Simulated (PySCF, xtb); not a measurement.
C₅H₅Cl, SMILES C(C#CC)(=C)Cl.

Harmonic wavenumbers (cm⁻¹) from GFN2-xTB in xtb at its own minimum, in rising order: 6, 95, 153, 267, 297, 315, 445, 519, 589, 681, 784, 859, 1017, 1021, 1040, 1229, 1374, 1388, 1445, 1446, 1657, 2364, 3003, 3006, 3012, 3118, 3156.

Q: What does PBE0-D3(BJ)/def2-SVP in PySCF give at its own minimum? (Estimate from the structure and the level; the computed values follow.)

A: 17, 101, 155, 304, 349, 370, 521, 590, 626, 711, 799, 900, 1025, 1027, 1059, 1252, 1382, 1403, 1439, 1440, 1697, 2370, 3052, 3144, 3149, 3189, 3305. Paired by order, the mean absolute difference is 41 cm⁻¹ and the zero-point energies are 49.0 and 50.6 kcal/mol.
